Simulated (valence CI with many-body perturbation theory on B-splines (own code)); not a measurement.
# Forbidden lines of Fr14+

Method: valence CI with perturbative core correlation (CI+MBPT): five valence electrons over a frozen Dirac-Fock core [Xe] 4f14, radial functions for each j: 7 s, 7 p, 8 d, 6 f, 4 g, 1 h, with the one-electron correlation potential Σ1 (screened to all orders), the two-electron term Σ2, the three-electron term Σ3, Breit, model QED; selected single and double excitations, second order for the rest, scaled by the run's own slope (own B-spline code, finite nucleus).

No measured levels were compared; by estimate terms of the open shell hold to 2 to 4 % of their energy, and close levels can change places. Among the levels kept, up to 850 cm⁻¹ of a level comes from second order outside the variational space, and about a tenth of that is noise between levels of different J, which matters for small intervals. Excitations out of the core, of the other parity, are not computed and may begin above about 62.1 eV (a cautious bound); beyond it only levels of the ground parity were kept, without lifetimes.

Lines 1 to 50 of 120 in falling wavelength, among levels below 62.090 eV, chosen from the decays that carry over 1 % of a level's rate. Wavelengths and rates use the calculated energies, so an error of 2000 cm⁻¹ moves a line at 1095 nm by 22 % and its rate by three times that or more. Electric multipoles are in the length gauge, E1 and E2 with the static RPA response of the core. S is in atomic units (e²a₀⁴ for E2 and M2, e²a₀⁶ for E3), for M1 in squared Bohr magnetons. Weak lines are less certain than strong ones. Lines between different terms over intervals too small for the method are left out, as are lines whose strength nearly cancels. Where a level lies close to another of its J and parity, the split of strength between their lines is uncertain.

Levels are named by their leading jj configuration (3d3/2^4 stands for four electrons in 3d with j = 3/2), which in mixed levels can hold well under half, so a name can repeat and another be missing. Letters in brackets count levels of one name in rising energy.

| λ vac (nm) | Upper | Lower | Type | A (s⁻¹) | S (a.u.) |
| --- | --- | --- | --- | --- | --- |
| 2531 | (5d3/2^3 5d5/2^2) J=11/2 | (5d3/2^3 5d5/2^2) J=7/2 [a] | E2 | 1.90e-07 | 2.12e-02 |
| 2120 | (5d3/2^3 5d5/2^2) J=9/2 | (5d3/2^3 5d5/2^2) J=11/2 | M1 | 1.27e+00 | 4.50e+00 |
| 1154 | (5d3/2^3 5d5/2^2) J=9/2 | (5d3/2^3 5d5/2^2) J=7/2 [a] | M1 | 9.26e+00 | 5.27e+00 |
| 1150 | (5d3/2^2 5d5/2^3) J=13/2 | (5d3/2^2 5d5/2^3) J=11/2 | M1 | 4.48e+00 | 3.53e+00 |
| 1095 | (5d3/2^3 5d5/2^2) J=7/2 [b] | (5d3/2^3 5d5/2^2) J=5/2 [b] | M1 | 6.95e+00 | 2.71e+00 |
| 1070 | (5d3/2^3 5d5/2^2) J=5/2 [b] | (5d3/2^3 5d5/2^2) J=3/2 [a] | M1 | 9.27e+00 | 2.53e+00 |
| 810.9 | (5d3/2^3 5d5/2^2) J=1/2 | (5d3/2^3 5d5/2^2) J=3/2 [a] | M1 | 6.04e+01 | 2.39e+00 |
| 558.1 | (5d3/2^3 5d5/2^2) J=7/2 [a] | (5d3/2^3 5d5/2^2) J=5/2 [a] | M1 | 7.70e+01 | 3.97e+00 |
| 546.6 | (5d3/2^2 5d5/2^3) J=5/2 [b] | (5d3/2^3 5d5/2^2) J=3/2 [b] | M1 | 4.36e+01 | 1.58e+00 |
| 516.1 | (5d3/2^2 5d5/2^3) J=3/2 [b] | (5d3/2^2 5d5/2^3) J=3/2 [a] | M1 | 1.76e+01 | 3.60e-01 |
| 508.3 | (5d3/2^2 5d5/2^3) J=7/2 [b] | (5d3/2^2 5d5/2^3) J=9/2 [a] | M1 | 1.08e+01 | 4.19e-01 |
| 494.8 | (5d3/2^3 5d5/2^2) J=7/2 [b] | (5d3/2^3 5d5/2^2) J=7/2 [a] | M1 | 2.71e+01 | 9.72e-01 |
| 493.3 | (5d3/2^2 5d5/2^3) J=3/2 [a] | (5d3/2^2 5d5/2^3) J=5/2 [a] | M1 | 6.69e+01 | 1.19e+00 |
| 442.5 | (5d3/2^2 5d5/2^3) J=9/2 [c] | (5d3/2^2 5d5/2^3) J=7/2 [b] | M1 | 1.26e+01 | 4.05e-01 |
| 432.1 | (5d3/2^3 5d5/2^2) J=3/2 [b] | (5d3/2^3 5d5/2^2) J=1/2 | M1 | 1.96e+01 | 2.35e-01 |
| 406.3 | (5d3/2^2 5d5/2^3) J=1/2 [b] | (5d3/2^2 5d5/2^3) J=3/2 [a] | M1 | 1.21e+02 | 6.02e-01 |
| 404.3 | (5d3/2^2 5d5/2^3) J=9/2 [c] | (5d3/2^2 5d5/2^3) J=9/2 [b] | M1 | 1.34e+02 | 3.29e+00 |
| 397.9 | (5d3/2^2 5d5/2^3) J=7/2 [b] | (5d3/2^2 5d5/2^3) J=7/2 [a] | M1 | 5.13e+01 | 9.59e-01 |
| 382.7 | (5d3/2^3 5d5/2^2) J=3/2 [b] | (5d3/2^3 5d5/2^2) J=5/2 [b] | M1 | 4.68e+01 | 3.89e-01 |
| 368.4 | (5d3/2^2 5d5/2^3) J=9/2 [a] | (5d3/2^3 5d5/2^2) J=7/2 [b] | M1 | 1.51e+02 | 2.79e+00 |
| 344.8 | (5d3/2^3 5d5/2^2) J=5/2 [b] | (5d3/2^3 5d5/2^2) J=5/2 [a] | M1 | 4.36e+02 | 3.98e+00 |
| 324.5 | (5d3/2^2 5d5/2^3) J=7/2 [a] | (5d3/2^3 5d5/2^2) J=5/2 [b] | M1 | 3.10e+02 | 3.14e+00 |
| 318.2 | (5d3/2^2 5d5/2^3) J=5/2 [c] | (5d3/2^3 5d5/2^2) J=3/2 [b] | M1 | 3.77e+02 | 2.70e+00 |
| 306.4 | (5d3/2^3 5d5/2^2) J=5/2 [a] | (5d3/2^4 5d5/2) J=5/2 | M1 | 1.34e+03 | 8.56e+00 |
| 302.5 | (5d3/2^2 5d5/2^3) J=5/2 [a] | (5d3/2^3 5d5/2^2) J=7/2 [a] | M1 | 3.29e+02 | 2.02e+00 |
| 300.9 | (5d3/2^2 5d5/2^3) J=7/2 [a] | (5d3/2^3 5d5/2^2) J=9/2 | M1 | 4.58e+02 | 3.70e+00 |
| 287.8 | (5d3/2 5d5/2^4) J=7/2 [a] | (5d3/2^2 5d5/2^3) J=5/2 [c] | M1 | 2.51e+02 | 1.77e+00 |
| 283.3 | (5d3/2^2 5d5/2^3) J=5/2 [b] | (5d3/2^3 5d5/2^2) J=7/2 [b] | M1 | 2.28e+02 | 1.15e+00 |
| 282.9 | (5d3/2^2 5d5/2^3) J=1/2 [a] | (5d3/2^3 5d5/2^2) J=1/2 | M1 | 9.47e+02 | 1.59e+00 |
| 281.9 | (5d3/2^3 5d5/2^2) J=3/2 [b] | (5d3/2^3 5d5/2^2) J=3/2 [a] | M1 | 1.10e+02 | 3.65e-01 |
| 281.7 | (5d3/2^2 5d5/2^3) J=3/2 [b] | (5d3/2^3 5d5/2^2) J=3/2 [b] | M1 | 1.42e+01 | 4.70e-02 |
| 281.1 | (5d3/2^2 5d5/2^3) J=5/2 [c] | (5d3/2^2 5d5/2^3) J=5/2 [a] | M1 | 3.20e+01 | 1.58e-01 |
| 277.2 | (5d3/2^2 5d5/2^3) J=11/2 | (5d3/2^3 5d5/2^2) J=9/2 | M1 | 2.07e+02 | 1.96e+00 |
| 264.7 | (5d3/2 5d5/2^4) J=5/2 [a] | (5d3/2^2 5d5/2^3) J=3/2 [a] | M1 | 3.82e+02 | 1.57e+00 |
| 259.8 | (5d3/2 5d5/2^4) J=7/2 [a] | (5d3/2^2 5d5/2^3) J=9/2 [b] | M1 | 2.83e+02 | 1.47e+00 |
| 255.5 | (5d3/2 5d5/2^4) J=3/2 [a] | (5d3/2^2 5d5/2^3) J=5/2 [c] | M1 | 1.01e+02 | 2.50e-01 |
| 254.7 | (5d3/2^2 5d5/2^3) J=3/2 [a] | (5d3/2^3 5d5/2^2) J=1/2 | M1 | 1.32e+02 | 3.23e-01 |
| 252.2 | (5d3/2^2 5d5/2^3) J=3/2 [b] | (5d3/2^2 5d5/2^3) J=5/2 [a] | M1 | 1.15e+02 | 2.74e-01 |
| 245.1 | (5d3/2^2 5d5/2^3) J=11/2 | (5d3/2^3 5d5/2^2) J=11/2 | M1 | 1.16e+03 | 7.63e+00 |
| 238.7 | (5d3/2^2 5d5/2^3) J=7/2 [a] | (5d3/2^3 5d5/2^2) J=7/2 [a] | M1 | 6.78e+02 | 2.74e+00 |
| 236.7 | (5d3/2^2 5d5/2^3) J=3/2 [a] | (5d3/2^3 5d5/2^2) J=5/2 [b] | M1 | 5.50e+02 | 1.08e+00 |
| 232.4 | (5d3/2 5d5/2^4) J=11/2 | (5d3/2^2 5d5/2^3) J=9/2 [b] | M1 | 3.05e+02 | 1.71e+00 |
| 230.4 | (5d3/2^2 5d5/2^3) J=9/2 [a] | (5d3/2^3 5d5/2^2) J=11/2 | M1 | 4.61e+02 | 2.09e+00 |
| 225.1 | (5d3/2^2 5d5/2^3) J=5/2 [b] | (5d3/2^3 5d5/2^2) J=5/2 [b] | M1 | 1.11e+03 | 2.80e+00 |
| 223.8 | (5d3/2^2 5d5/2^3) J=9/2 [b] | (5d3/2^3 5d5/2^2) J=7/2 [b] | M1 | 2.56e+02 | 1.06e+00 |
| 222.8 | (5d3/2^2 5d5/2^3) J=9/2 [c] | (5d3/2^2 5d5/2^3) J=11/2 | M1 | 3.53e+01 | 1.45e-01 |
| 219.2 | (5d3/2^2 5d5/2^3) J=7/2 [c] | (5d3/2^2 5d5/2^3) J=5/2 [a] | M1 | 4.31e+01 | 1.35e-01 |
| 213.6 | (5d3/2^2 5d5/2^3) J=7/2 [b] | (5d3/2^3 5d5/2^2) J=7/2 [b] | M1 | 2.34e+02 | 6.77e-01 |
| 211.2 | (5d3/2^2 5d5/2^3) J=9/2 [a] | (5d3/2^3 5d5/2^2) J=7/2 [a] | M1 | 6.96e+02 | 2.43e+00 |
| 209.7 | (5d3/2^2 5d5/2^3) J=1/2 [a] | (5d3/2^3 5d5/2^2) J=3/2 [a] | M1 | 1.45e+03 | 9.93e-01 |

Run time: the run behind this took 50 min (wall time) on one thread of Arm Neoverse N1. The host was shared with other jobs, which can slow a run.
